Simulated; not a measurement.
`O[SiH2]O[SiH2]S` + `BNC` → `BN(C)[SiH2]S` + `O[SiH2]O`  (ligand exchange at the Si–O bond)

Computed with an electronic-structure code on PBE0-D4/def2-TZVP structures; ΔE is electronic, products minus reactants. CBS: MP2 limit from def2 TZ/QZ plus the TZ coupled-cluster correction, frozen cores. One conformer a species, not always the lowest.

| species | SCS-MP2/def2-QZVPP energy (Eh) |
| --- | --- |
| `O[SiH2]O[SiH2]S` | -1129.92740 |
| `BNC` | -121.11614 |
| `BN(C)[SiH2]S` | -809.16195 |
| `O[SiH2]O` | -441.85032 |

Task: Work out ΔE.

Result: ΔE = (-809.16195) + (-441.85032) − (-1129.92740) − (-121.11614) = 0.03127 Eh = +0.85 eV. CCSD(T)/CBS gives +0.83 eV.

Largest T1 diagnostic among the species: 0.012.

In def2-TZVPP, CCSD(T) changes the Hartree–Fock value by −0.18 eV (the triples alone add −0.03 eV) and MP2 changes it by −0.20 eV.

Wall-clock times of runs on species here: CCSD(T)/def2-TZVPP single point (4 runs), 10 s to 4.6 min each. They ran on 4 threads of various Arm Neoverse and Intel Xeon processors. Shared hosts; development build.
